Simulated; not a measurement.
Values are calculated unless marked as measured or tabulated.
All-electron atom: the tantalum ion Ta3+ in [Xe] 4f14 5d2. Code: a radial shooting solver on a logarithmic mesh with Libxc functionals. Model: scalar-relativistic Kohn-Sham, SCAN, spin-polarised, spherical densities, finite nucleus; open shells are filled with parallel spins first (spin-orbit coupling, left out, can overturn this in heavy ions); meta-GGA in the generalised Kohn-Sham scheme; Fermi nuclear charge, rms radius 5.3507 fm.

Normalised radial functions P(r) = r R(r), r in bohr:

```
   r/bohr * 5s up, o 5p down (the largest magnitude, 1.12, reaches the edge; | marks zero, & curves that meet)
 0.003372                             o  *
 0.003895                             o   *
 0.004498                             o   *
 0.005195                             |o  *
 0.005999                             |o  *
 0.006928                             |o  *
 0.008001                             |o  *
 0.009241                             |o  *
  0.01067                             | o *
  0.01232                             | o *
  0.01423                             |  &
  0.01644                             | *o
  0.01898                             |*  o
  0.02192                             *   o
  0.02532                            *|    o
  0.02924                          *  |    o
  0.03377                         *   |     o
    0.039                       *     |     o
  0.04504                      *      |     o
  0.05202                      *      |    o
  0.06008                       *     |   o
  0.06994                        *    | o
  0.08077                           * o
  0.09328                          o  |*
   0.1077                        o    |    *
   0.1244                      o      |       *
   0.1437                    o        |         *
   0.1659                     o       |         *
   0.1916                       o     |      *
   0.2213                           o | *
   0.2556                        *    |  o
   0.2952                   *         |       o
   0.3409               *             |           o
   0.3937               *             |            o
   0.4547                   *         |          o
   0.5251                           * |    o
   0.6064                           o |      *
   0.7004                   o         |                *
   0.8088           o                 |                       *
   0.9341      o                      |                          *
    1.079    o                        |                          *
    1.246     o                       |                      *
     1.45        o                    |                 *
    1.675             o               |           *
    1.935                 o           |       *
    2.234                     o       |   *
     2.58                         o   | *
     2.98                           o |*
    3.441                            o*
    3.974                             &
     4.59                             &
    5.301                             &
    6.122                             &
```

5s up: eigenvalue -102.73 eV, 4 radial nodes at r = 0.0222, 0.0887, 0.231, 0.543 bohr, <r> = 1.10 bohr, 90 % of the charge inside 1.58 bohr. 5p down: eigenvalue -67.179 eV, 3 radial nodes at r = 0.0804, 0.234, 0.584 bohr, <r> = 1.27 bohr, 90 % of the charge inside 1.85 bohr.

Run time: the calculation behind this took 0.23 s (wall time) on one thread of Arm Neoverse V2. The host was shared with other jobs.
